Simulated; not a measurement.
A set of 12 reactions (ligand exchange), with CCSD(T)/CBS values in kJ/mol:

```tsv
reaction	ΔE
`C[CH](C)[AlH][OH]` + H₂S → `[OH][AlH][SH]` + `CCC`	-139.3
`[SiH3]CC[AsH2]` + `CN[SiH3]` → `CN([SiH3])[AsH2]` + `CC[SiH3]`	0.3
`C[O][GeH]([OH])[OH]` + HCl → `[OH][GeH]([OH])[Cl]` + CH₃OH	-34.2
`FC1([SiH3])COC1` + `[OH][In]([OH])[OH]` → `[OH][In]([OH])[O][SiH3]` + `FC1COC1`	-120.6
`ClB(Br)Br` + H–F → `FB(Br)Br` + HCl	-50.6
`CC[NH][GeH3]` + CH₃SH → `C[S][GeH3]` + `CCN`	-43.3
`[AsH2][SiH]1CO1` + H₂S → `S[SiH]1CO1` + `[AsH3]`	-31.9
`CC(C)[Si]O` + NH₃ → `N[Si]O` + `CCC`	-124.6
`[OH][Al]([Br])[Br]` + HCl → `[Cl][Al]([Br])[Br]` + H₂O	-23.5
`[OH][Mg][Cl]` + HBr → `[OH][Mg][Br]` + HCl	-9.2
`CB[SiH](O)I` + CH₃OH → `CBOC` + `O[SiH2]I`	-160.9
`[OH][Mg][Cl]` + `[SiH3]N[SiH3]` → `[SiH3][N]([SiH3])[Mg][Cl]` + H₂O	18.6
```

Gas-phase electronic energies from the program, PBE0-D4/def2-TZVP geometries. CCSD(T)/CBS is the MP2 limit (def2-TZVPP, def2-QZVPP) plus CCSD(T) − MP2 in def2-TZVPP, frozen cores. This one scheme is used for every species. DFT in def2-TZVPP. B3LYP here is the variant with VWN-RPA as its local correlation; programs differ in this. def2 core potentials past Kr. For As, Br, Ge, I, In, Mg outer-core shells are correlated without core-valence functions, which leaves a few kJ/mol of doubt a bond. Scalar relativity is left out up to krypton. Each species was taken in one conformer, which may not be the lowest.

Question: Give the mean, mean absolute and largest difference (level minus CCSD(T)/CBS, kJ/mol) for: PBE-D4, PBE0-D4, B3LYP-D4, ωB97X-V, ωB97M-V, PBE, PBE0, HF/def2-TZVPP, MP2/def2-TZVPP, CCSD/def2-TZVPP, CCSD(T)/def2-TZVPP, MP2/def2-QZVPP, MP2/CBS(def2), CCSD/CBS(def2). (Best estimate.)

Answer: The calculation gave: 
| level | mean | mean absolute | largest |
| --- | --- | --- | --- |
| PBE-D4 | 2.9 | 5.7 | 19.8 |
| PBE0-D4 | 0.4 | 3.8 | -9.6 |
| B3LYP-D4 | -0.1 | 3.9 | 9.9 |
| ωB97X-V | -0.4 | 3.7 | 11.4 |
| ωB97M-V | -0.7 | 4.1 | 9.5 |
| PBE | 1.6 | 5.5 | 16.7 |
| PBE0 | -0.8 | 4.5 | -11.3 |
| HF/def2-TZVPP | -9.6 | 13.7 | -29.4 |
| MP2/def2-TZVPP | -0.1 | 2.4 | -5.7 |
| CCSD/def2-TZVPP | -0.6 | 3.7 | -9.6 |
| CCSD(T)/def2-TZVPP | 0.3 | 2.2 | 6.4 |
| MP2/def2-QZVPP | -0.4 | 2.0 | 7.3 |
| MP2/CBS(def2) | -0.4 | 2.4 | 10.1 |
| CCSD/CBS(def2) | -0.9 | 2.0 | 4.1 |

The largest T1 diagnostic in the set is 0.017, for `[OH][In]([OH])[OH]` (customary mark 0.02).

CCSD(T)/CBS is a level of theory with its own doubt, and the functionals carry their triple-zeta basis error, so these figures describe this set and don't rank the functionals.

Wall times of runs on species here (2 to 14 atoms): PBE-D4/def2-TZVPP single point (40 runs), 0.2 to 12 s each on 2 to 4 threads, plus one NVIDIA H100 GPU for one of the runs; wB97X-V/def2-TZVPP single point (40 runs), 0.4 to 16 s each on 2 to 4 threads, plus one NVIDIA H100 GPU for one of the runs; CCSD(T)/def2-TZVPP single point (40 runs), 0.25 s to 6.3 min each on 2 to 4 threads, plus one NVIDIA H100 GPU for 6 of the runs; PBE0-D4/def2-TZVP vibrational analysis (34 runs), 0.8 s to 5 min each on 2 to 4 threads, plus one NVIDIA H100 GPU for one of the runs. They ran on various AMD EPYC, Arm Neoverse and Intel Xeon processors (where recorded). Some hosts and some GPUs were shared with other jobs. The program was a development build.
